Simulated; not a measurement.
Bh VII, configuration [Rn] 5f14 6d1. Method: scalar-relativistic Kohn-Sham, exchange-only LDA, spin-polarised, spherical densities, point nucleus; open shells are filled with parallel spins first (spin-orbit coupling, left out, can overturn this in heavy ions); computed with a radial shooting solver on a logarithmic mesh with Libxc functionals.

X-ray form factor f0, the Fourier transform of the density (f0(0) = 101):

| sin(theta)/lambda (1/angstrom) | f0 (electrons) |
|---|---|
| 0.05 | 100.300 |
| 0.1 | 98.278 |
| 0.15 | 95.156 |
| 0.2 | 91.235 |
| 0.25 | 86.840 |
| 0.3 | 82.262 |
| 0.4 | 73.389 |
| 0.5 | 65.610 |
| 0.6 | 59.116 |
| 0.8 | 49.260 |
| 1 | 42.217 |
| 1.25 | 35.768 |
| 1.5 | 30.774 |
| 2 | 22.922 |

Time and hardware: the run behind this took 0.45 s of wall time on one thread (processor not recorded).
